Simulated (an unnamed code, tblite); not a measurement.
Removing and adding an electron: Cr(C6H5OMe)(CO)3 (C10H8CrO4). Total charge 0; singlet. Geometry: PBE-D4/def2-SVP. The unnamed code, gas phase; energy differences of separate SCF runs; the oxidised species was run as a doublet alone; the reduced species was run as a doublet alone.

| atom | x (Å) | y (Å) | z (Å) |
| --- | --- | --- | --- |
| Cr1 | -0.0622 | 0.2089 | -1.0281 |
| C2 | -0.1945 | -0.6234 | 1.0748 |
| O3 | -1.0761 | -0.3908 | 2.0693 |
| C4 | -0.8890 | 0.7512 | 2.8980 |
| C5 | -0.5789 | -1.6227 | 0.1272 |
| C6 | 0.2907 | -1.9481 | -0.9473 |
| C7 | 1.5506 | -1.3002 | -1.0932 |
| C8 | 1.8892 | -0.2596 | -0.1877 |
| C9 | 1.0355 | 0.0801 | 0.9053 |
| H10 | -1.7531 | 0.7747 | 3.5864 |
| H11 | -0.8777 | 1.6850 | 2.2962 |
| H12 | 0.0465 | 0.6782 | 3.4944 |
| H13 | -1.5603 | -2.1002 | 0.2408 |
| H14 | -0.0262 | -2.6989 | -1.6852 |
| H15 | 2.2042 | -1.5346 | -1.9433 |
| H16 | 2.8218 | 0.3053 | -0.3290 |
| H17 | 1.3190 | 0.8959 | 1.5803 |
| C18 | -1.4915 | 1.2398 | -0.5435 |
| O19 | -2.3971 | 1.8972 | -0.2017 |
| C20 | -0.8514 | -0.0835 | -2.6504 |
| O21 | -1.3505 | -0.2802 | -3.6890 |
| C22 | 0.7188 | 1.6917 | -1.7548 |
| O23 | 1.2322 | 2.6342 | -2.2195 |

The xTB rows come from tblite.

```tsv
level	−HOMO (eV)	vertical IE (eV)	−LUMO (eV)	vertical EA (eV)	HOMO–LUMO gap (eV)	IE − EA (eV)
GFN1-xTB	10.72	13.48	8.30	5.79	2.43	7.69
GFN2-xTB	9.10	11.83	7.03	4.55	2.07	7.28
```

**Question.** Estimate the rows for PBE-D4/def2-SVP, PBE0-D4/def2-SVP.

**Answer.** 
| level | −HOMO (eV) | vertical IE (eV) | −LUMO (eV) | vertical EA (eV) | HOMO–LUMO gap (eV) | IE − EA (eV) | remarks |
| --- | --- | --- | --- | --- | --- | --- | --- |
| PBE-D4/def2-SVP | 4.93 | 7.40 | 1.81 | -0.47 | 3.12 | 7.88 | HOMO above zero (-1 doublet), restricted SCF unstable in HF (singlet) |
| PBE0-D4/def2-SVP | 5.99 | 7.25 | 0.99 | -0.51 | 5.01 | 7.75 | HOMO above zero (-1 doublet), restricted SCF unstable in HF (singlet) |

Relaxing the oxidised species (PBE-D4/def2-SVP) changes its energy by -0.32 eV at PBE-D4/def2-SVP, so the adiabatic ionisation energy to this nearest minimum is 7.09 eV. At PBE0-D4/def2-SVP it is 6.81 eV.     A HOMO above zero means that the electron is unbound at that level or that self-interaction error raises the level; the energy of removing that electron tells which. Raw xTB energy differences between charge states are shifted by several eV; the methods need an empirical correction for them. Sets without diffuse functions give affinities that are too small. A negative affinity means that the extra electron isn't bound; its size then hangs on the basis.

Wall time of the runs with 23 atoms in the input: PBE-D4/def2-SVP single point in the unnamed code (4 runs), 13 to 40 s each on 4 threads; PBE0-D4/def2-SVP single point in the unnamed code (3 runs), 25 to 85 s each on 4 threads. They ran on Arm Neoverse N1. Each time covers all that its run computed. The hosts were shared with other jobs. The unnamed code was a development build.
